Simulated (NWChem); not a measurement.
System: AlH₃O₂F₂; SMILES of its parts O.[OH][Al]([F])[F]

```xyz
8

Al     0.0223    -0.2572     0.1458
F      0.9940     1.0731     0.4643
F     -1.5081    -0.2323     0.8260
O      0.7181    -1.7772    -0.1338
H      1.6574    -1.9540    -0.1713
O     -0.6443     0.5205    -1.5370
H     -1.6008     0.6271    -1.4168
H     -0.2664     1.4119    -1.5899
```
Atoms are numbered in this order, from 1.

Program: NWChem. The geometry was optimised at PBE0/def2-SVP. Atomic charges in e: unrestrained fits to the electrostatic potential beside Mulliken populations; buried atoms are poorly determined by the fit.

Question: Estimate the computed values for B3LYP/def2-SVP. Quantities: ESP Al1; Mulliken Al1; ESP F2; Mulliken F2; ESP F3; Mulliken F3; ESP O4; Mulliken O4; ESP O6; Mulliken O6; relative RMS misfit of the potential (%).

Answer: 
```
Quantity                                  Value
----------------------------------------  -----
ESP Al1                                    1.24
Mulliken Al1                               0.92
ESP F2                                    -0.52
Mulliken F2                               -0.44
ESP F3                                    -0.50
Mulliken F3                               -0.43
ESP O4                                    -0.81
Mulliken O4                               -0.46
ESP O6                                    -0.63
Mulliken O6                               -0.21
relative RMS misfit of the potential (%)     10
```
